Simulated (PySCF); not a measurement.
PySCF 2.14.0 with density-fitted response routines calculation with shielding tensors at PBE0/pcSseg-1 (GIAO) and geometry from GFN2-xTB; single conformer, isolated molecule, non-relativistic Hamiltonian, rapidly exchanging positions averaged.

δ = σ(ref) − σ, references computed at the same level: TMS for ¹H, ¹³C. Shifts are as computed. Against solution values, carbons near 30 ppm lie about +3 ppm off and those near 130 ppm about +5 ppm. Of 1211 compounds with measured shifts, 218 miss one by over three times the rms of a fit or turn the order of signals round; such compounds aren't used in these exercises. OH and NH positions are gas-phase values without hydrogen bonding to other molecules.

Q: Order these molecules by the shift of their most shielded carbon-bound hydrogen, lowest δ first.
A. C[Si@](F)(Cl)C(F)F
B. [H]/N=C\C1=CCC1=O
C. C#CC(=O)OC
D. N#C[C@H]1C=CCO1
E. C=CP(=C)(C)C

A: E (0.06 ppm, hydrogen on a carbon double-bonded to a heavier main-group atom), A (0.70 ppm, hydrogen on a methyl carbon bonded to Si), C (2.20 ppm, hydrogen on a terminal alkyne carbon), B (3.27 ppm, hydrogen on an sp3 CH2 α to a carbonyl), D (5.10 ppm, hydrogen on an allylic sp3 CH2 bonded to O).

Q: Order these molecules by the shift of their most deshielded carbon-bound hydrogen, lowest δ first.
A. N#C[C@H]1C=CCO1
B. [H]/N=C\C1=CCC1=O
C. C#CC(=O)OC

A: C (3.92 ppm, hydrogen on a methyl carbon bonded to O), A (6.28 ppm, hydrogen on an alkene CH), B (8.24 ppm, hydrogen on a β carbon of a C=C–C=O unit).

Q: How many ¹³C and ¹H signals does each give (equivalence by symmetry and fast rotation, but not about amide C–N or C=N bonds)? `[H]/N=C\C1=CCC1=O`, `C#CC(=O)OC`, `N#C[C@H]1C=CCO1`, `C=CP(=C)(C)C`, `C[Si@](F)(Cl)C(F)F`

A: [H]/N=C\C1=CCC1=O: 5 C, 4 H; C#CC(=O)OC: 4 C, 2 H; N#C[C@H]1C=CCO1: 5 C, 5 H; C=CP(=C)(C)C: 4 C, 5 H; C[Si@](F)(Cl)C(F)F: 2 C, 2 H.

Timing: 5 timed runs behind this (PBE0/pcSseg-1 NMR shielding; inputs of 10 to 17 atoms) took 7.7 to 48 s of wall time each (median 14 s), on one thread of Intel Xeon 6975P-C or Intel Xeon at 2.7 GHz (where recorded). Some hosts were shared, so the times are rough.
